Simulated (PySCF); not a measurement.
From a computed spectrum to the compound

A species of 13 atoms with charge 0 has these harmonic modes (PBE0, small Gaussian bases with core potentials, PySCF 2.14.0):

```
cm⁻¹  km/mol  symmetry
  54     1.2         a
  59     0.1         e
  59     0.1         e
  84     5.6         a
 103     0.6         e
 103     0.6         e
 330     8.8         e
 330     8.8         e
 330     0.8         a
 393    20.6         a
 395    75.6         e
 395    75.6         e
 435    49.4         a
 462    72.9         e
 462    72.9         e
1127     6.6         e
1127     6.6         e
1130     3.0         a
1398     2.1         a
1402     3.3         e
1402     3.3         e
1409     0.4         e
1409     0.4         e
1410     4.1         a
2992    13.8         e
2992    13.8         e
2994     0.3         a
3086     7.7         e
3086     7.7         e
3087    57.6         a
3096     2.5         a
3098    19.9         e
3098    19.9         e
```

(1) Which species is it, and in which structure?

## Answers

(1) Pm(CH3)3 (singlet in the valence; each metal's 4f electrons, 4 of them, lie in its core potential, out of spins and levels):
```xyz
13

Pm    0.0000    0.0000   -0.2250
C     2.2439    0.0022    0.6885
H     3.0373    0.2759   -0.0357
H     2.3239    0.7278    1.5214
H     2.5227   -0.9863    1.1030
C    -1.1238    1.9422    0.6885
H    -1.7576    2.4925   -0.0357
H    -1.7923    1.6486    1.5214
H    -0.4072    2.6779    1.1030
C    -1.1201   -1.9443    0.6885
H    -1.2797   -2.7684   -0.0357
H    -0.5316   -2.3764    1.5214
H    -2.1156   -1.6916    1.1030
```
Ideal gas at 298.15 K and 1 bar: S = 432.8 J/(mol K), Cp = 144.3 J/(mol K), H − H(0 K) = 30.1 kJ/mol (rigid rotor, harmonic modes, spin degeneracy alone, that of the 4f electrons in the core included; the modes under 60 cm⁻¹ make these uncertain). An lcecp potential fixes the number of 4f electrons, so in runs with it no electron can move into or out of that shell.
 Other answers can fit too; this one was computed.

The PySCF run behind this (13 atoms in its input) took 2.5 min of wall time on 2 threads of Arm Neoverse V1. The host was shared with other jobs, which can slow a run.
